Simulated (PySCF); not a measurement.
Species: (LiMe)2 ring, C₂H₆Li₂.
Structure used (PBE0-D3(BJ)/def2-SVP), in Å, numbered top down from 1:
```xyz
10
C2H6Li2 angstrom
Li     0.8980    0.2645    0.5530
C      0.3296    1.3244   -1.1686
Li    -0.8982   -0.2621   -0.5511
C     -0.3268   -1.3245    1.1680
H     -0.5804    1.8436   -1.5447
H      0.8937    1.0755   -2.0916
H      0.9036    2.1740   -0.7340
H     -0.8602   -1.0691    2.1077
H     -0.9369   -2.1548    0.7450
H      0.5778   -1.8714    1.5164
```

Computed at PBE0/pcSseg-1 (PySCF, non-relativistic), with Q(7Li) = −0.04 b: Li1, 7Li (I = 3/2): χzz = 0.470 MHz, η = 0.525.

(1) Find the zero-field quadrupole resonance frequencies of 7Li at Li1.

## Answers

(1) From ν = (|χ|/2)√(1 + η²/3): ν = 0.246 MHz (lithium bonded to 2 C).

In a crystal, neighbours and librations shift these lines. Isolated species at its PBE0-D3(BJ)/def2-SVP geometry, gas phase. These gradients aren't converged with respect to the basis.

Cost: the PBE0/pcSseg-1 NMR shielding run behind this (10 atoms in its input) took 3.3 s of wall time on one thread (processor not recorded).
